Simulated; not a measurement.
Starting geometry of a relaxation: [BH4O3]+ (intended: SMILES OB(O)[OH2+]), flat 2D drawing taken as the geometry.

```xyz
8

O      1.1950     1.1039     0.0000
B      0.0000     0.4139     0.0000
O     -1.1950     1.1039     0.0000
O      0.0000    -0.9660     0.0000
H      2.0264     0.6239     0.0000
H     -2.0228     0.6259     0.0000
H     -0.8450    -1.4538     0.0000
H      0.8413    -1.4517     0.0000
```
Charge +1, spin multiplicity 1.

**Question.** Describe the outcome of relaxing it with B3LYP (VWN5)/def2-TZVP, restricted as run.

**Answer.** After 7 energy evaluations the energy has fallen by 40.86 kJ/mol and the intended bonds are there. The end point (C2v): first-order saddle, 148i cm⁻¹. The lowest imaginary mode moves mainly H6, H5, H7, H8. The symmetry of the start probably held the run here.
Displaced along the imaginary mode, the structure relaxes by a further 0.29 kJ/mol and now the bonds are those of the previous point (now against before: another conformation, H–O–B–O torsions 13/16/164° against 0/180°). The end point (C2): minimum.

Final geometry:
```xyz
8

O      1.1762     1.1069     0.0086
B      0.0002     0.5149     0.0001
O     -1.1751     1.1080    -0.0087
O     -0.0005    -1.0239     0.0000
H      2.0273     0.7102    -0.1993
H     -2.0266     0.7122     0.1993
H     -0.7894    -1.5638    -0.1812
H      0.7879    -1.5646     0.1811
```

Another start of this set ends 52.3 kJ/mol lower at this level (same bonds; that end against this one: B–O 1.32/1.50 against 1.32/1.54 Å; sorted bond angles differing by up to 14°; H–O–B–O torsions 0/180° against 13/16/164°; C2v). That end is another conformer, so the C2 structure reached here is only a local minimum. Bonds are judged by distance (1.2 times the sum of covalent radii, 1.32 for bridging hydrogen, 1.5 where pieces are held stiffly; atoms across a flat four-ring of two O, N, S or halogen bridges, and doubly bridged s-block atoms, are not joined).
